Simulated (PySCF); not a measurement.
The numbers below are computed, except where a source is named.
Ge2H4OF

Ge2H4OF is a small molecule (built as: Ge site whose three back bonds go to GeH3, OH, F), neutral, doublet. The structure, one conformer, was relaxed in the gas phase by PBE0-D3(BJ)/def2-SVP. No frequency run checks that it is a minimum.

SMILES: [OH][Ge]([F])[GeH3]

```tsv
atom	x (Å)	y (Å)	z (Å)
Ge1	-1.024	-0.232	-0.663
Ge2	1.366	-0.431	0.042
O3	-1.486	1.482	-0.504
F4	-1.984	-0.977	0.611
H5	1.425	-1.446	1.196
H6	2.185	-0.951	-1.151
H7	1.891	0.945	0.483
H8	-2.328	1.582	-0.042
```

EPR values by unrestricted B3LYP, IGLO-III on F O, def2-TZVP-core on Ge, pcH-1 on H (-core: s and p functions uncontracted, three tight s functions added).

**Question.** Predict g and the largest hyperfine couplings. Where does the spin sit?

**Answer.** g = 1.9903, 2.0047, 2.0058. The spin sits on Ge1 (61 %, bonded to 1 F + 1 Ge + 1 O) by Mulliken populations.
```json
{"atom": "F4", "isotope": "19F", "isotropic (MHz)": "125.1", "dipolar, principal values (MHz)": "-119.2, -108.9, 228.1"}
{"atom": "Ge1", "isotope": "73Ge", "isotropic (MHz)": "-263.5", "dipolar, principal values (MHz)": "-45.7, 21.7, 24.0"}
{"atom": "Ge2", "isotope": "73Ge", "isotropic (MHz)": "-94.1", "dipolar, principal values (MHz)": "-25.3, 12.2, 13.1"}
{"atom": "O3", "isotope": "17O", "isotropic (MHz)": "-17.5", "dipolar, principal values (MHz)": "-39.3, 19.2, 20.1"}
{"atom": "H7", "isotope": "1H", "isotropic (MHz)": "49.5", "dipolar, principal values (MHz)": "-3.6, 0.8, 2.8"}
{"atom": "H5", "isotope": "1H", "isotropic (MHz)": "35.4", "dipolar, principal values (MHz)": "-3.6, 0.5, 3.0"}
```

**Question.** How do the isotropic couplings move with BHandHLYP?

**Answer.** F4 125.1 to 150.0 MHz, Ge1 -263.5 to -277.7 MHz, Ge2 -94.1 to -92.3 MHz, O3 -17.5 to -22.4 MHz.

Hyperfine couplings lack scalar relativity, which matters from Cu on.

The 2 runs behind this took 7 min in all, one thread each of Arm Neoverse V2 on a shared host, launched as `OMP_NUM_THREADS=1 python cluster_run.py task.json out`.
